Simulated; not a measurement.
Reaction (ligand exchange at the Al–C bond): `[AlH2][C]#C[O][SbH2]` + `[OH][GaH][CH]=S` → `[AlH2][O][GaH][CH]=S` + `C#C[O][SbH2]`

Calculated with an electronic-structure code (gas phase, PBE0-D4/def2-TZVP geometries, no zero-point term in ΔE). CCSD(T)/CBS is the MP2 limit (def2-TZVPP, def2-QZVPP) plus CCSD(T) − MP2 in def2-TZVPP, frozen cores. DFT in def2-TZVPP. B3LYP here is the variant with VWN-RPA as its local correlation; programs differ in this. Elements past krypton have def2 core potentials. For Ga, Sb outer-core shells are correlated without core-valence functions, which leaves a few kJ/mol of doubt a bond. Scalar relativity is left out up to krypton. Each species was taken in one conformer, which may not be the lowest.

| level | ΔE (kJ/mol) | difference from CCSD(T)/CBS |
| --- | --- | --- |
| LDA (SPW92) | -65.7 | 6.8 |
| PBE-D4 | -59.7 | 12.8 |
| revPBE-D4 | -56.8 | 15.7 |
| BLYP-D4 | -69.2 | 3.3 |
| B3LYP-D4 | -73.5 | -1.0 |
| BHLYP-D4 | -80.6 | -8.1 |
| BLYP | -68.6 | 3.9 |
| B3LYP | -72.8 | -0.3 |
| r2SCAN0 | -69.8 | 2.7 |
| HF/def2-SVP | -86.6 | -14.1 |
| CCSD(T)/def2-SVP | -79.6 | -7.1 |
| HF/def2-TZVPP | -83.0 | -10.5 |
| SCS-MP2/def2-TZVPP | -76.0 | -3.5 |
| HF/def2-QZVPP | -84.6 | -12.1 |
| MP2/CBS(def2) | -72.7 | -0.2 |
| CCSD/CBS(def2) | -76.0 | -3.5 |
| CCSD(T)/CBS | -72.5 | 0 |

Largest T1 diagnostic among the species: 0.016.

From r2SCAN to r2SCAN0 (25 % exact exchange), in def2-TZVPP and without D4, ΔE moves by −4.2 kJ/mol. At CCSD(T), def2-SVP lies −7.1 kJ/mol from the extrapolated value and def2-TZVPP −0.5 kJ/mol. In def2-TZVPP, CCSD(T) changes the Hartree–Fock value by +10.0 kJ/mol (the triples alone add +3.5 kJ/mol) and MP2 changes it by +9.8 kJ/mol.

CCSD(T)/CBS has its own doubt, a few kJ/mol and more with outer-core shells, so smaller differences from it don't rank the levels.

Wall times of runs on species here (7 to 9 atoms): BLYP-D4/def2-TZVPP single point (4 runs), 1.2 to 3.1 s each; PBE-D4/def2-TZVPP single point (4 runs), 1.6 to 3.4 s each; BHLYP-D4/def2-TZVPP single point (4 runs), 1.9 to 4.4 s each; CCSD(T)/def2-SVP single point (4 runs), 3.3 to 8 s each; PBE0-D4/def2-TZVP relaxation (4 runs), 17 to 80 s each; PBE0-D4/def2-TZVP vibrational analysis (4 runs), 75 s to 2.8 min each. They ran on 2 to 4 threads of various AMD EPYC and Intel Xeon processors. The hosts were shared with other jobs. The program was a development build.
